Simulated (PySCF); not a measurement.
Gas-phase XPS of cyclo-(H2SiCH2)2, computed

Compound: cyclo-(H2SiCH2)2, C2H8Si2.
Bonds: Si1–C4, Si1–C8, C4–Si5, Si5–C8. Hydrogens: H2, H3 on Si1; H9, H10 on C4; H6, H7 on Si5; H11, H12 on C8.

Method: delta-SCF UKS SCAN, pcX-2 on the ionised atom, pcseg-1 elsewhere, spin-free X2C (PySCF 2.14.0). Binding energies are ΔSCF values: E(core-ionised, relaxed orbitals) − E(ground state) at a fixed geometry, referred to the vacuum level.

Problem. List the computed XPS lines with their assignment.

Solution. 
| atom(s) | bonded to | level | binding energy (eV) | 2p1/2 (eV) | count |
| --- | --- | --- | --- | --- | --- |
| Si1/Si5 | 2 C and 2 H | Si 1s | 1846.29 | – | 2 |
| C4/C8 | 2 H and 2 Si | C 1s | 289.53 | – | 2 |
| Si1/Si5 | 2 C and 2 H | Si 2p3/2 | 106.48 | 107.10 | 2 |

Problem. Which photon energy gives electrons from C 1s of C4/C8 a kinetic energy of 20 eV, and what is their de Broglie wavelength?

Solution. hν = 289.53 + 20 = 309.53 eV, recoil neglected; λ = 12.264 Å/√(E/eV) = 2.74 Å.

The first atom of each set that the bonding makes equivalent was ionised and stands for the set. Spin–orbit coupling isn't in the SCF: each 2p doublet comes from a relaxed spin-free hole plus a matrix of the shell (mean-field spin–orbit coupling and the ground-state 2p splitting), with 2p3/2 averaged over its two sublevels. 2p1/2 minus 2p3/2 (ligand field included): Si 0.62 eV. Geometry: PBE0-D3(BJ)/def2-SVP, one conformer, isolated molecule.

The run took 6.2 s of wall time on an AMD EPYC 9R45 with one thread, no GPU, shared host with 96 logical CPUs at a one-minute load of 21, and the process peaked at 0.44 GiB of memory.
